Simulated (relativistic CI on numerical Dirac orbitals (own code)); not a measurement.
# Crystal-field levels of Bk³⁺, 5f8

Calculated by Dirac-Coulomb-Breit CI, KLI orbitals optimised for each configuration, model QED (radiative potential, 1s self-energy scaled to tabulated hydrogen-like ionisation energies), valence Slater integrals scaled by 0.7, one configuration in a parametric crystal field (own radial code).

Field parameters in Wybourne normalisation; cubic f-shell fields have B⁴₄ = √(5/14) B⁴₀ and B⁶₄ = −√(7/2) B⁶₀. The field is a parameter set, without covalency.

S and J are read from ⟨S²⟩ = S(S + 1) and ⟨J²⟩ = J(J + 1) of each level; they are not fictitious spins.

Oh, B40 = -4790, B60 = 1740 cm⁻¹, the lowest 10 levels:

```
E (cm⁻¹)  Degeneracy  Irrep     S     J
     0.0           2      E  2.65  6.00
    33.1           3     T2  2.65  6.00
     166           1     A2  2.67  6.00
     354           3     T2  2.63  5.96
     404           3     T1  2.62  5.93
     419           1     A1  2.61  5.90
    3510           2      E  2.30  4.03
    3531           3     T2  2.30  4.04
    4023           3     T1  2.36  4.13
    5103           3     T1  2.78  5.00
```

D4h, B20 = 2630, B40 = 1350, B44 = -670, B60 = 390, B64 = 1090 cm⁻¹, the lowest 10 levels:

```json
{"E (cm⁻¹)": "0.0", "Degeneracy": "1", "Irrep": "B1", "S": "2.64", "J": "6.00"}
{"E (cm⁻¹)": "0.0", "Degeneracy": "1", "Irrep": "B2", "S": "2.64", "J": "6.00"}
{"E (cm⁻¹)": "276", "Degeneracy": "2", "Irrep": "E", "S": "2.65", "J": "6.00"}
{"E (cm⁻¹)": "573", "Degeneracy": "1", "Irrep": "A1", "S": "2.65", "J": "5.99"}
{"E (cm⁻¹)": "580", "Degeneracy": "1", "Irrep": "A2", "S": "2.65", "J": "5.99"}
{"E (cm⁻¹)": "863", "Degeneracy": "2", "Irrep": "E", "S": "2.65", "J": "5.99"}
{"E (cm⁻¹)": "1051", "Degeneracy": "1", "Irrep": "B1", "S": "2.64", "J": "5.98"}
{"E (cm⁻¹)": "1183", "Degeneracy": "1", "Irrep": "B2", "S": "2.65", "J": "5.99"}
{"E (cm⁻¹)": "1287", "Degeneracy": "2", "Irrep": "E", "S": "2.64", "J": "5.97"}
{"E (cm⁻¹)": "1337", "Degeneracy": "1", "Irrep": "A1", "S": "2.63", "J": "5.97"}
```

The next free-ion level lies 3593 cm⁻¹ above the lowest; the field splits the ground level into components whose J stays near 6 as long as their spread is small against that gap.

Levels of this model without a field, named by their leading LS term (the scale mimics covalency, so terms lie below those of the real free ion): 7F_6 0, 7F_4 3593, 7F_5 5151, 7F_2 7432, 7F_3 7447, 7F_1 9465, 7F_0 9546, 3H_6 12726 cm⁻¹.
